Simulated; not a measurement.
All-electron atom: Pr2+ in [Kr] 4d10 4f3 5s2 5p5.75 5d0.25 (fractional occupations, a model configuration). All-electron calculation, scalar-relativistic Kohn-Sham, PBE, spin-polarised, spherical densities, finite nucleus; open shells are filled with parallel spins first (spin-orbit coupling, left out, can overturn this in heavy ions); Fermi nuclear charge, rms radius 4.8919 fm. Program: a radial shooting solver on a logarithmic mesh with Libxc functionals.

Unscreened Slater integrals over Kohn-Sham orbitals (cm^-1). They are taken over the spin-up orbitals. Empty in this configuration: 6s.

integral,value
"F0(5d,5d)",76521
"F2(5d,5d)",39872
"F4(5d,5d)",26297
"F0(5d,4f)",95932
"F2(5d,4f)",27497
"F4(5d,4f)",14365
"G1(5d,4f)",17198
"G3(5d,4f)",12681
"G5(5d,4f)",9375.9
"F0(5d,5p)",89266
"F2(5d,5p)",42378
"G1(5d,5p)",48700
"G3(5d,5p)",30058
"F0(5d,5s)",92478
"G2(5d,5s)",30083
"F0(5d,6s)",60509
"G2(5d,6s)",18311
"F0(4f,4f)",184440
"F2(4f,4f)",83924
"F4(4f,4f)",51939
"F6(4f,4f)",37167
"F0(4f,5p)",131380
"F2(4f,5p)",49906
"G2(4f,5p)",30767
"G4(4f,5p)",22827
"F0(4f,5s)",146230
"G3(4f,5s)",33294
"F0(4f,6s)",68351
"G3(4f,6s)",3833.9
"F0(5p,5p)",113650
"F2(5p,5p)",61358
"F0(5p,5s)",121470
"G1(5p,5s)",81300
"F0(5p,6s)",65256
"G1(5p,6s)",5763.9
"F0(5s,5s)",131670
"F0(5s,6s)",66464
"G0(5s,6s)",3253.1
"F0(6s,6s)",53330

Derived for the open shells (J is the average intra-shell exchange parameter used in DFT+U). 4f: F4/F2 = 0.619, F6/F2 = 0.443, J = (286 F2 + 195 F4 + 250 F6)/6435 = 6748 cm^-1. 5p: J = F2/5 = 12270 cm^-1. 5d: Racah B = F2/49 - 5 F4/441 = 515.6 cm^-1, C = 35 F4/441 = 2087 cm^-1, C/B = 4.05, F4/F2 = 0.660, J = (F2 + F4)/14 = 4726 cm^-1.

Cost: the calculation behind this took 0.3 s on one thread (processor not recorded).
